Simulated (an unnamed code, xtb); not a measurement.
## Relative energy of two conformers of CHF2OSi

Structure I is `O=[C][SiH](F)F`, a doublet and structure II is `O=[C][SiH](F)F`, a doublet. Both are isolated molecules in the gas phase, relaxed with B3LYP/6-31G*.

I (Å):

```xyz
6

C    -1.5166    0.5340    0.2990
F    -0.2515   -1.6041    1.5147
F     0.9243   -0.9469   -0.6840
O    -2.1103    0.9544   -0.6326
Si    0.1452   -0.3607    0.5900
H     1.0033    0.5881    1.3218
```

II (Å):

```xyz
6

C    -3.0762    1.9497   -0.6706
F    -0.7660    0.7044    0.2391
F    -2.9508    0.3923    1.6261
O    -3.7203    2.1098   -1.6509
Si   -2.3299    0.3848    0.1530
H    -2.5201   -0.9552   -0.4478
```

Task: Which of the two would you expect CCSD(T)/def2-SVP + ΔMP2/def2-TZVPP electronic energies to favour?

Result: Too close to call at this level: CCSD(T)/def2-SVP + ΔMP2/def2-TZVPP gives E(II) − E(I) = −0.54 kcal/mol.

Level by level:

| level | geometry | E(II) − E(I) (kcal/mol) | departure from the last row (kcal/mol) | job, with rough time for the two |
| --- | --- | --- | --- | --- |
| B3LYP/6-31G* | B3LYP/6-31G* | +0.19 | +0.73 | optimisation, 100 s |
| HF/def2-SVP | B3LYP/6-31G* | −0.72 | −0.18 | part of the CCSD(T) run |
| MP2/def2-SVP | B3LYP/6-31G* | +0.01 | +0.54 | part of the CCSD(T) run |
| CCSD(T)/def2-SVP | B3LYP/6-31G* | −0.22 | +0.32 | single point |
| CCSD(T)/def2-SVP + ΔMP2/def2-TZVPP | B3LYP/6-31G* | −0.54 |  | single point, 70 s |

The largest departure from CCSD(T)/def2-SVP + ΔMP2/def2-TZVPP is that of B3LYP/6-31G*, 0.73 kcal/mol. Levels run at GFN2-xTB geometries aren't shown. The last row adds to CCSD(T) the change of the MP2 difference between the two basis sets, here −0.32 kcal/mol.

With harmonic frequencies from B3LYP/6-31G* (ideal gas, rigid rotor, one conformer each, 600 K, 1 atm): the zero-point term adds −0.20 kcal/mol; ΔH is −0.67 and ΔG −0.94 kcal/mol.

Open shells are spin-unrestricted. The correlated steps freeze 9 core orbitals. Mirror images aren't counted in ΔG. Codes used: unnamed code; the last row on 1 thread of Arm Neoverse V1 on a shared host.
